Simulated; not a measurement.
Species: Ra IV. Configuration: [Hg] 6p5 (the NIST ground configuration). Calculated with a radial shooting solver on a logarithmic mesh with Libxc functionals: Dirac Kohn-Sham, LDA (Slater exchange, Perdew-Wang correlation), spin-unpolarised, spherical densities, point nucleus; open shells fill j = l - 1/2 first.

Normalised radial functions P(r) = r R(r) (large component), r in bohr:

r,5d3/2,5d5/2,6p1/2
0.0005715,0.0000,0.0000,0.0047
0.0007746,0.0000,0.0000,0.0062
0.001058,0.0001,0.0000,0.0083
0.001434,0.0001,0.0000,0.0110
0.001959,0.0002,0.0001,0.0151
0.002655,0.0004,0.0002,0.0207
0.003599,0.0009,0.0004,0.0287
0.004916,0.0019,0.0010,0.0403
0.006663,0.0039,0.0024,0.0561
0.009103,0.0082,0.0056,0.0779
0.01234,0.0169,0.0123,0.1042
0.01685,0.0347,0.0271,0.1330
0.02284,0.0677,0.0557,0.1539
0.03096,0.1254,0.1078,0.1510
0.04229,0.2181,0.1949,0.1005
0.05731,0.3335,0.3086,-0.0071
0.0783,0.4306,0.4138,-0.1469
0.1061,0.4073,0.4121,-0.2179
0.1438,0.1653,0.1995,-0.1145
0.1965,-0.2791,-0.2289,0.1504
0.2663,-0.6152,-0.5881,0.3081
0.3638,-0.4609,-0.4920,0.0954
0.493,0.2152,0.1393,-0.3246
0.6682,0.9366,0.8705,-0.4406
0.9128,1.1624,1.1506,0.0136
1.237,0.8456,0.8763,0.6275
1.69,0.3842,0.4184,0.8741
2.291,0.1095,0.1265,0.6517
3.129,0.0163,0.0203,0.2819
4.241,0.0011,0.0016,0.0682
5.748,0.0000,0.0000,0.0078
7.852,0.0000,0.0000,0.0003

5d3/2: eigenvalue -96.366 eV, 2 radial nodes at r = 0.163, 0.454 bohr, <r> = 0.977 bohr, 90 % of the charge inside 1.43 bohr. 5d5/2: eigenvalue -90.763 eV, 2 radial nodes at r = 0.168, 0.467 bohr, <r> = 1.01 bohr, 90 % of the charge inside 1.48 bohr. 6p1/2: eigenvalue -43.722 eV, 4 radial nodes at r = 0.0564, 0.166, 0.390, 0.907 bohr, <r> = 1.85 bohr, 90 % of the charge inside 2.65 bohr.

Run time: the calculation behind this took 0.29 s of wall time on one thread (processor not recorded).
